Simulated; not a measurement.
Isolated molecules relaxed with PBE0-D4/def2-TZVP; ΔE leaves out vibrations. CCSD(T)/CBS adds triple-zeta CCSD(T) − MP2 to the extrapolated MP2 energy (def2 sets, frozen cores). Functionals use def2-TZVPP. For Ge outer-core shells are correlated without core-valence functions, which leaves a few kJ/mol of doubt a bond. Scalar relativity is left out up to krypton. One conformer a species, not always the lowest.

Consider the isomerisation: `C=[CH][GeH]([OH])[SH]` → `C[O][Ge][S]C`.

`C=[CH][GeH]([OH])[SH]`:

```xyz
11

C     1.683   -0.793    0.378
C     0.797   -0.666   -0.602
Ge   -0.599    0.657   -0.527
O    -0.252    1.564    0.965
S    -2.625   -0.255   -0.415
H     2.467   -1.544    0.344
H     1.659   -0.147    1.250
H     0.837   -1.324   -1.466
H    -0.677    1.603   -1.738
H    -1.023    2.042    1.279
H    -2.269   -1.138    0.532
```

`C[O][Ge][S]C`:

```xyz
11

C     0.612   -1.718    1.192
O     0.199   -0.512    0.594
Ge   -0.174    0.927    1.599
S    -0.718    2.321   -0.050
C    -0.547    1.414   -1.609
H    -0.092   -2.516    0.935
H     0.668   -1.652    2.287
H     1.601   -1.996    0.816
H     0.190    1.925   -2.228
H    -1.511    1.416   -2.118
H    -0.229    0.391   -1.417
```

Q: Is it downhill or uphill in electronic energy at CCSD(T)/CBS, and by how much? (Estimate.)

A: The calculation gave: Uphill: ΔE = +3.8 kJ/mol.

Q: What do these levels give: PBE0-D4, CAM-B3LYP-D4, PBE-QIDH, BHLYP, CAM-B3LYP, HF/def2-TZVPP? (Best estimate.)

A: Computed: PBE0-D4 -13.5, CAM-B3LYP-D4 -12.6, PBE-QIDH 6.6, BHLYP -7.7, CAM-B3LYP -12.9, HF/def2-TZVPP 19.0 kJ/mol.

Q: What do rigid-rotor, harmonic-oscillator terms from PBE0-D4/def2-TZVP frequencies (298.15 K, 1 bar) make of the CCSD(T)/CBS value? (An estimate is asked.)

A: the program gave: ΔZPE = +18.5 kJ/mol, ΔH = +22.3 kJ/mol, ΔS = 9 J/(mol·K), ΔG = +19.6 kJ/mol.

Largest T1 diagnostic among the species: 0.015.

From r2SCAN to r2SCAN0 (25 % exact exchange), in def2-TZVPP and without D4, ΔE moves by +6.9 kJ/mol. Leaving LDA and LC-ωPBE aside and taking each functional with its dispersion term where it has one, the values, not all of them listed here, spread over 43.3 kJ/mol, from BLYP-D4 to PBE-QIDH. At CCSD(T), def2-SVP lies −5.5 kJ/mol from the extrapolated value and def2-TZVPP +12.6 kJ/mol.

Wall times of runs on species here (11 atoms): LC-wPBE/def2-TZVPP single point, 1.4 s; PBE0-D4/def2-TZVPP single point (2 runs), 1.6 to 2.9 s each; CAM-B3LYP-D4/def2-TZVPP single point (2 runs), 1.9 to 3.8 s each; CCSD(T)/def2-SVP single point (2 runs), 3.7 to 7.5 s each; PBE0-D4/def2-TZVP relaxation (2 runs), 20 to 21 s each; CCSD(T)/def2-TZVPP single point (2 runs), 92 s to 2.6 min each. They ran on 4 threads of AMD EPYC 9R45 or Intel Xeon Platinum 8581C. The hosts were shared, so the times are rough. The program was a development build.
